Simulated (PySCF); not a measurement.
CH4O, charge +1, doublet, at a GFN2-xTB geometry (a state made from the parent by changing its charge; the spin is typed, not shown lowest).

Here is a job for PySCF.
```python
from pyscf import gto, scf, dft

mol = gto.M(
    atom='''
C    -0.08203668    0.60493218    0.11482401
O     0.06067739   -0.68366516   -0.17494028
H    -1.18198643    0.86214509    0.11391237
H     0.62482878   -1.22970011    0.41246267
H     0.43910736    0.99198948    0.99712096
H     0.12485126    1.21529375   -0.81291782
''',
    basis='6-311g**',
    charge=1,
    spin=1,
    verbose=4,
)

mf = dft.UKS(mol)
mf.xc = 'blyp'
mf = mf.density_fit(auxbasis='def2-universal-jkfit')
mf.kernel()
```

**Question.** What does this run give for the number of basis functions, HOMO energy, total energy, nuclear repulsion energy, <S^2>, Mulliken (on the basis functions themselves) charges in atom order?

**Answer.** 
```
Quantity                                                                                                             Value
------------------------------------------------------------------  ------------------------------------------------------
number of basis functions                                                                                               60
HOMO energy                                                                                                      -15.75 eV
total energy                                                                                                  -115.3363 Eh
nuclear repulsion energy                                                                                        41.3192 Eh
<S^2>                                                                                                                0.753
Mulliken (on the basis functions themselves) charges in atom order  C1 -0.11, O2 -0.02, H3 0.27, H4 0.36, H5 0.22, H6 0.27
```

These values belong to the state on which the SCF converged, which isn't shown to be the lowest.
